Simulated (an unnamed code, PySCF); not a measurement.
Ge(H)2(Cl)(Et) (C2H7ClGe), SMILES C[CH2][GeH2][Cl]. Atoms are numbered in the order given.

```xyz
11

Ge     0.2834     0.6712    -0.0676
Cl     1.2689    -1.2268     0.3370
C     -1.5139     0.2517    -0.6940
C     -2.3195    -0.5780     0.2964
H      0.2771     1.4450     1.2630
H      1.1346     1.3951    -1.1245
H     -2.0102     1.2123    -0.9158
H     -1.4027    -0.2738    -1.6563
H     -2.4711    -0.0424     1.2469
H     -3.3144    -0.8267    -0.1044
H     -1.8056    -1.5230     0.5295
```
Charge 0, spin multiplicity 1.

Geometry: PBE0-D3(BJ)/def2-SVP. One conformer was computed; it need not be the lowest.

Two levels are set side by side: PBE-D3(BJ)/def2-SVP (unnamed code) and PBE0-D3(BJ)/def2-SVP (unnamed code). Each level has its own optimised geometry; the coordinates shown are those of the second. Frequencies come from the Hessian of PySCF at each geometry. Differences are taken from unrounded values.

```csv
quantity,PBE0-D3(BJ)
mean bond length (Å),1.423
bond Ge1–Cl2 (Å),2.176
bond Ge1–C3 (Å),1.949
bond C3–C4 (Å),1.523
bond Ge1–H5 (Å),1.539
bond Ge1–H6 (Å),1.538
bond C3–H7 (Å),1.104
bond C3–H8 (Å),1.102
bond C4–H9 (Å),1.101
bond C4–H10 (Å),1.101
bond C4–H11 (Å),1.101
highest harmonic wavenumber (cm⁻¹),3155
mean harmonic wavenumber (cm⁻¹),1346
zero-point energy (kcal/mol),51.97
```

**Question.** What does PBE-D3(BJ) give, and how far is it from PBE0-D3(BJ)? (Estimate from the structure and the level; the computed values follow.)

**Answer.** 
```json
[
 {"quantity": "mean bond length (Å)", "PBE-D3(BJ)": "1.434", "PBE-D3(BJ) minus PBE0-D3(BJ)": "0.011"},
 {"quantity": "bond Ge1–Cl2 (Å)", "PBE-D3(BJ)": "2.194", "PBE-D3(BJ) minus PBE0-D3(BJ)": "0.018"},
 {"quantity": "bond Ge1–C3 (Å)", "PBE-D3(BJ)": "1.966", "PBE-D3(BJ) minus PBE0-D3(BJ)": "0.017"},
 {"quantity": "bond C3–C4 (Å)", "PBE-D3(BJ)": "1.530", "PBE-D3(BJ) minus PBE0-D3(BJ)": "0.008"},
 {"quantity": "bond Ge1–H5 (Å)", "PBE-D3(BJ)": "1.553", "PBE-D3(BJ) minus PBE0-D3(BJ)": "0.013"},
 {"quantity": "bond Ge1–H6 (Å)", "PBE-D3(BJ)": "1.552", "PBE-D3(BJ) minus PBE0-D3(BJ)": "0.014"},
 {"quantity": "bond C3–H7 (Å)", "PBE-D3(BJ)": "1.112", "PBE-D3(BJ) minus PBE0-D3(BJ)": "0.008"},
 {"quantity": "bond C3–H8 (Å)", "PBE-D3(BJ)": "1.110", "PBE-D3(BJ) minus PBE0-D3(BJ)": "0.008"},
 {"quantity": "bond C4–H9 (Å)", "PBE-D3(BJ)": "1.110", "PBE-D3(BJ) minus PBE0-D3(BJ)": "0.008"},
 {"quantity": "bond C4–H10 (Å)", "PBE-D3(BJ)": "1.109", "PBE-D3(BJ) minus PBE0-D3(BJ)": "0.008"},
 {"quantity": "bond C4–H11 (Å)", "PBE-D3(BJ)": "1.109", "PBE-D3(BJ) minus PBE0-D3(BJ)": "0.008"},
 {"quantity": "highest harmonic wavenumber (cm⁻¹)", "PBE-D3(BJ)": "3064", "PBE-D3(BJ) minus PBE0-D3(BJ)": "-91"},
 {"quantity": "mean harmonic wavenumber (cm⁻¹)", "PBE-D3(BJ)": "1302", "PBE-D3(BJ) minus PBE0-D3(BJ)": "-45"},
 {"quantity": "zero-point energy (kcal/mol)", "PBE-D3(BJ)": "50.24", "PBE-D3(BJ) minus PBE0-D3(BJ)": "-1.72"}
]
```

GGA bonds tend to be longer and softer than those of functionals with exact exchange. Differences between two approximate levels are no errors against the true value.
